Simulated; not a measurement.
The same path of CH₈GaN (11 atoms, charge 0, multiplicity 1) was run twice with different band settings. Lost on the way: Ga1–H2, N5–H11. Made: H2–H11.

Level of theory: RKS PBE-D4/def2-SVP.

Relaxed end points:

```xyz
11
Properties=species:S:1:pos:R:3
Ga 0.045 0.005 0.261
H -0.116 0.732 1.670
H 1.504 -0.055 -0.376
H -1.210 -0.003 -0.722
N -0.094 -2.033 0.958
H -0.104 -2.640 0.126
C 0.980 -2.430 1.886
H 0.884 -3.478 2.243
H 1.956 -2.309 1.379
H 0.970 -1.750 2.759
H -1.018 -2.142 1.399
```

```xyz
11
Properties=species:S:1:pos:R:3
Ga 0.456 -0.690 -0.666
H -1.352 -0.198 3.169
H 1.923 -0.132 -0.752
H -0.785 -0.354 -1.570
N 0.151 -1.891 0.688
H -0.782 -2.306 0.776
C 1.100 -2.413 1.654
H 1.238 -3.516 1.570
H 2.095 -1.948 1.497
H 0.801 -2.197 2.706
H -1.047 -0.458 2.510
```

Common settings: movable images 5; climbing image yes; spring 5.0 eV/Å²; optimiser quadratic models (default); start path through a guess of the saddle point; iteration limit 60; end points relaxed.

| run | force threshold |
| --- | --- |
| 1 | 0.05 eV/Å |
| 2 | 0.2 eV/Å |

**Question.** What does each run give, and how far can it be trusted?

**Answer.** Run 1: converged after 37 iterations, highest image 1.498 eV above the first end. Beside the main top the profile has a ripple of under 15 meV (maxima at images 1, 3), which may be a very shallow well or noise. Neighbouring images differ by up to 1.5 eV, so the band resolves the path poorly. A vibrational analysis at the climbing image gives one clearly imaginary mode, 961i cm⁻¹: a first-order saddle point.
Run 2: converged after 12 iterations, highest image 1.568 eV above the first end. The threshold of 0.2 eV/Å is loose, so the images may lie well off the minimum-energy path. Neighbouring images differ by up to 1.4 eV, so the band resolves the path poorly. The order of the point at the top wasn't checked.
The orbitals stay closed-shell, which can raise the energy where a bond breaks towards radicals; this wasn't checked here.

Wall time of the runs: PBE-D4/def2-SVP relaxation (2 runs, 11 atoms), 11 to 13 s each; PBE-D4/def2-SVP vibrational analysis, 30 s; PBE-D4/def2-SVP path search (2 runs, 11 atoms), 46 s to 2.2 min each. They ran on 2 threads of AMD EPYC 9R45 (Zen 5). Launch command: `dft run input.yaml --threads 2 --pin off --max-ram 3072MiB --backend cpu --events-out ev --progress --plain --runs-dir out`. Each time covers all that its run computed. The hosts were shared with other jobs. The program was a development build.
